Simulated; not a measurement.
A set of 12 reactions (redistribution), with CCSD(T)/CBS values in kJ/mol:

| reaction | ΔE |
| --- | --- |
| `C=C[SiH2]N[SiH3]` + `B/C=N\BO` → `C=C[SiH2]N[SiH2]O` + `BC=NB` | -12.7 |
| `NCBBr` + `NBF` → `NBCN` + `FBBr` | 13.2 |
| `C[O][GaH][SH]` + `COB(S)S` → `[SH][GaH][SH]` + `COB(S)OC` | -97.2 |
| `[CH3][Al]([CH3])[SeH]` + `N[CH](F)[SnH3]` → `[CH3][Al]([CH3])[SnH3]` + `NC(F)[SeH]` | 105.0 |
| `F[SiH2][TeH]` + `N[SiH2][SbH2]` → `F[SiH2][SbH2]` + `N[SiH2][TeH]` | -3.5 |
| `[NH2][Al]([SH])[O][SiH3]` + `[AlH2][SiH]([SiH3])Cl` → `[NH2][Al]([SH])[Cl]` + `[AlH2][SiH]([SiH3])O[SiH3]` | -0.5 |
| `[CH2]1[O][AlH][GeH2]1` + `C[CH](C)[Sn][Cl]` → `[CH3][GeH]1[CH2][O][AlH]1` + `C[CH2][Sn][Cl]` | -27.1 |
| `CO[SiH2]O[SiH](O)F` + `C[Se]C` → `CO[SiH2][Se]C` + `CO[SiH](O)F` | 120.6 |
| `[CH3][Al]([CH3])[SeH]` + `[CH3][Al-]1([OH])[O]C=CC=[O+]1` → `[CH3][Al-]1([CH3])[O]C=CC=[O+]1` + `[CH3][Al]([OH])[SeH]` | 4.5 |
| `CBC` + `F[CH]1[NH][AlH]1` → `CBF` + `C[CH]1[NH][AlH]1` | -158.7 |
| `[SiH3][SiH2][SeH]` + `C=[C]([SiH3])[GeH3]` → `C=[C]([GeH3])[SeH]` + `[SiH3][SiH2][SiH3]` | 92.3 |
| `O[Si]1(O)CO1` + `[F][In]([SH])[SH]` → `O[Si]1(S)CO1` + `[OH][In]([F])[SH]` | 106.8 |

Isolated molecules relaxed with PBE0-D4/def2-TZVP; ΔE leaves out vibrations. CBS: MP2 limit from def2 TZ/QZ plus the TZ coupled-cluster correction, frozen cores. This one scheme is used for every species. Functionals use def2-TZVPP. B3LYP here is the variant with VWN-RPA as its local correlation; programs differ in this. Elements past krypton have def2 core potentials. For Br, Ga, Ge, In, Sb, Se, Sn, Te outer-core shells are correlated without core-valence functions, which leaves a few kJ/mol of doubt a bond. Scalar relativity is left out up to krypton. One conformer a species, not always the lowest. Close contacts that the SMILES don't draw, and that count in the energies: N···B 1.92 Å in `B/C=N\BO`.

(1) Give the mean, mean absolute and largest difference (level minus CCSD(T)/CBS, kJ/mol) for: r2SCAN-D4, PBE0-D4, B3LYP-D4, ωB97X-V, ωB97M-V, B2PLYP, PBE, r2SCAN, B3LYP, CCSD(T)/def2-TZVPP, HF/def2-QZVPP, SCS-MP2/def2-QZVPP, MP2/CBS(def2), CCSD/CBS(def2). (Estimate.)

The largest T1 diagnostic in the set is 0.017, for `BC=NB` (customary mark 0.02).

CCSD(T)/CBS is a level of theory with its own doubt, and the functionals carry their triple-zeta basis error, so these figures describe this set and don't rank the functionals.

Results:

(1) Computed: 
```
             level  mean  mean absolute  largest
         r2SCAN-D4  -0.4            3.0     11.4
           PBE0-D4  -1.4            4.3    -12.8
          B3LYP-D4  -1.5            3.1     -9.1
           ωB97X-V  -0.3            2.3      9.9
           ωB97M-V   0.6            2.2      7.8
            B2PLYP  -0.5            1.5     -4.0
               PBE  -2.7            8.3    -18.7
            r2SCAN  -0.3            3.2     11.6
             B3LYP  -1.6            4.1     10.3
CCSD(T)/def2-TZVPP  -0.2            1.9     -6.0
     HF/def2-QZVPP   0.2            8.0     23.2
SCS-MP2/def2-QZVPP   0.7            2.2     -5.8
     MP2/CBS(def2)   1.5            3.1     -7.2
    CCSD/CBS(def2)   0.1            1.5     -4.0
```

Wall-clock times of runs on species here (4 to 17 atoms): PBE0-D4/def2-TZVPP single point (47 runs), 0.45 to 13 s each on 2 to 8 threads, plus one NVIDIA H100 GPU for 6 of the runs; r2SCAN-D4/def2-TZVPP single point (47 runs), 0.8 to 16 s each on 2 to 8 threads, plus one NVIDIA H100 GPU for 6 of the runs; B97M-V/def2-TZVPP single point (34 runs), 1.1 to 21 s each on 2 to 8 threads, plus one NVIDIA H100 GPU for 2 of the runs; CCSD(T)/def2-QZVPP single point (6 runs), 6 s to 2.8 min each on 2 threads, plus one NVIDIA H100 GPU for 5 of the runs; PBE0-D4/def2-TZVP relaxation (47 runs), 3 s to 3.1 min each on 2 to 8 threads, plus one NVIDIA H100 GPU for 7 of the runs; PBE0-D4/def2-TZVP vibrational analysis (33 runs), 11 s to 4.7 min each on 2 to 8 threads, plus one NVIDIA H100 GPU for one of the runs. They ran on various AMD EPYC, Arm Neoverse and Intel Xeon processors (where recorded). Some hosts and some GPUs were shared, and the program was a development build.
